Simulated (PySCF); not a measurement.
## Substituent chemical shifts

Parent skeleton `[O:1]=[CH:2][O:3][SiH:4]([OH:5])[OH:6]`; one hydrogen on atom 4 is replaced by X. Hydrogens on one atom are averaged.

Non-relativistic Hamiltonian, isolated molecule, equivalent nuclei averaged, a single conformation. GIAO PBE0/pcSseg-1 shieldings; coordinates at the GFN2-xTB level; PySCF 2.14.0 with density-fitted response routines.

Shifts are taken against calculated references (same method and geometry level): $^{17}$O against H2O; TMS for $^{13}$C, $^{29}$Si, $^{1}$H.

Parent (X = H): O1 444.3, C2 166.7, O3 246.1, Si4 -54.8, O5/O6 58.7, H(C2) 8.07 ppm. Effects are Δδ = δ(X) − δ(H), positive for deshielding.

Q: Give Δδ (ppm) for X = C2H5, N=CH2, NHCOCH3, OH, NHCHO, CH2CN, CH3, SSiH3, NMe2.

A: 
| X | SMILES | O1 | C2 | O3 | Si4 | O5/O6 | H(C2) |
| --- | --- | --- | --- | --- | --- | --- | --- |
| C2H5 | CC[Si](O)(O)OC=O | -0.3 | +0.1 | -3.3 | +16.9 | -0.4 | +0.03 |
| N=CH2 | C=N[Si](O)(O)OC=O | -2.3 | -0.7 | -12.4 | -17.9 | -5.5 | +0.03 |
| NHCOCH3 | CC(=O)N[Si](O)(O)OC=O | -9.6 | +0.1 | -11.1 | -13.6 | +14.1 | +0.05 |
| OH | O=CO[Si](O)(O)O | -3.0 | -1.1 | -9.9 | -23.2 | -9.8 | -0.03 |
| NHCHO | O=CN[Si](O)(O)OC=O | -9.8 | +0.1 | -12.1 | -14.1 | +16.2 | +0.06 |
| CH2CN | N#CC[Si](O)(O)OC=O | -0.2 | -1.0 | -10.5 | +3.2 | +3.6 | -0.01 |
| CH3 | C[Si](O)(O)OC=O | -1.6 | +0.2 | +3.7 | +18.4 | +1.7 | +0.00 |
| SSiH3 | O=CO[Si](O)(O)S[SiH3] | +3.1 | -2.0 | +2.7 | +12.4 | +10.8 | -0.10 |
| NMe2 | CN(C)[Si](O)(O)OC=O | -0.5 | -0.8 | -15.6 | -13.1 | -4.1 | +0.01 |

Q: Which position responds most, and to which substituents?

A: Si4: from -23.2 ppm with OH to +18.4 ppm with CH3.

Unscaled 17O shifts of doubly bonded oxygen tend to come out too high, by tens of ppm or more. Experimental scales use liquid or dissolved standards, which lie at an offset from isolated H2O (liquid H2O: subtract about 36 ppm).

Cost: 10 timed runs behind this (PBE0/pcSseg-1 NMR shielding; inputs of 10 to 18 atoms) took 11 to 69 s of wall time each (median 48 s), on one thread of Arm Neoverse N1 (where recorded). Some hosts were shared with other jobs, which can slow a run.
